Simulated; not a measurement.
Counterpoise correction, worked out

The pair of K⁺ (SMILES [K+], atom 1) and CH2F2 (SMILES FCF, atoms 2–6), both closed shells, in one local arrangement (a lower one may exist), relaxed at PBE0-D4/def2-TZVP:

```
6
angstrom
K -0.0163 0.0222 -2.7510
F -0.4426 0.9965 -0.1716
C 0.0038 -0.0052 0.6458
F 0.4405 -0.9935 -0.1928
H 0.8448 0.3618 1.2330
H -0.8303 -0.3816 1.2369
```

Computed with an electronic-structure code (basis: def2-TZVPPD); correlated methods freeze the cores. The outer core shell of Li, Na, Mg and K is correlated. The def2 sets are not built for correlating such inner shells, so the correlated values are less sure here.

CCSD(T) total energies in eV:

| system | geometry | basis functions | energy |
| --- | --- | --- | --- |
| pair | pair | all | -22800.66827 |
| K⁺ | as in the pair | all (partner as ghosts) | -16304.28397 |
| CH2F2 | as in the pair | all (partner as ghosts) | -6495.79286 |
| K⁺ | as in the pair | its own | -16304.24723 |
| CH2F2 | as in the pair | its own | -6495.78571 |
| K⁺ | free (PBE0-D4 minimum) | its own | -16304.24723 |
| CH2F2 | free (PBE0-D4 minimum) | its own | -6495.79743 |

(1) Work out the interaction energy with and without the counterpoise correction, the superposition error, and the binding energy from the relaxed fragments.

No T1 diagnostic of these runs exceeds 0.013.

Results:

(1) Without correction: -22800.66827 − (-16304.24723) − (-6495.78571) = -0.63533 eV.
With correction (each fragment in the whole basis): -22800.66827 − (-16304.28397) − (-6495.79286) = -0.59144 eV = -13.64 kcal/mol.
The superposition error is the difference, 0.04389 eV, 7 % of the uncorrected value: each fragment borrows its partner's functions.
Deformation from the free shapes: 0.00000 eV for K⁺ and 0.01172 eV for CH2F2.
Binding energy from relaxed fragments: -0.59144 + 0.00000 + 0.01172 = -0.57972 eV = -13.37 kcal/mol (electronic, without zero-point energy; negative means bound). For comparison, the corrected interaction energy by CCSD(T) at an estimated basis limit (MP2 extrapolated from triple and quadruple zeta, plus CCSD(T) − MP2 in triple zeta) is -0.624 eV; triple zeta with the correction binds less.

For scale, one of the runs: CCSD(T)/def2-TZVPPD, 187 basis functions, launched by `dft run in.yaml --threads 4 --pin off --events-out ev --progress --plain --max-ram 9574MiB`. The run took 49 s on 4 CPU threads of an Arm Neoverse V1 (shared host), with 2.2 GiB of host memory at its peak.
